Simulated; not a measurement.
Results of a calculation; reference values are marked as such.
All-electron atom: the neptunium ion Np78+ in [Ne] 3s2 3p3 (the NIST ground configuration).

Code: a radial shooting solver on a logarithmic mesh with Libxc functionals. Model: scalar-relativistic Kohn-Sham, SCAN, spin-polarised, spherical densities, finite nucleus; open shells are filled with parallel spins first (spin-orbit coupling, left out, can overturn this in heavy ions); meta-GGA in the generalised Kohn-Sham scheme; Fermi nuclear charge, rms radius 5.7436 fm.

Energy parts (eV):
part                       energy
total                  -562722.08
kinetic                 696749.65
electron-nucleus      -1297034.87
Hartree                  43537.98
exchange-correlation     -5974.83

Orbitals (lengths in bohr, moments of r in powers of bohr; r(max) is where P^2 peaks):
orbital  occ.  eigenvalue (eV)       <r^4>    r(max)      <r>
1s up       1        -126500.5   1.847e-07  0.007969  0.01343
1s down     1        -126483.2   1.847e-07  0.007968  0.01343
2s up       1        -29466.68  0.00002398   0.04726  0.05584
2s down     1        -29454.74  0.00002392   0.04728  0.05583
2p up       3        -25640.83  0.00002161   0.04040  0.05200
2p down     3        -25622.60  0.00002156   0.04043  0.05199
3s up       1        -11828.69   0.0006644    0.1291   0.1364
3s down     1        -11762.29   0.0006678    0.1292   0.1365
3p up       3        -10721.92   0.0007329    0.1302   0.1378

The highest occupied level is 3p up at -10721.9 eV. The electron density at the nucleus is 7.441e+06 e/bohr^3 (large components only). Spin moment in Bohr magnetons: 3. For comparison, the ionisation energy in NIST's Atomic Spectra Database is 10470 eV (theoretical). In exact Kohn-Sham theory the highest level is minus the ionisation energy; the functional's error, spin-orbit coupling or QED terms that a run lacks, the filling of open shells and the uncertainty of a tabulated value can all part the two. Summed over all electrons, <r^2> = 0.1362 bohr^2, which gives a Langevin (diamagnetic) susceptibility term of -0.108 x 10^-6 cm^3/mol. The density falls to 0.001 e/bohr^3 at r = 0.44 bohr.

Empty levels of this run are not shown, since the potential may be unsettled where no density lies.

Run time: the run behind this took 0.13 s on one thread (processor not recorded).
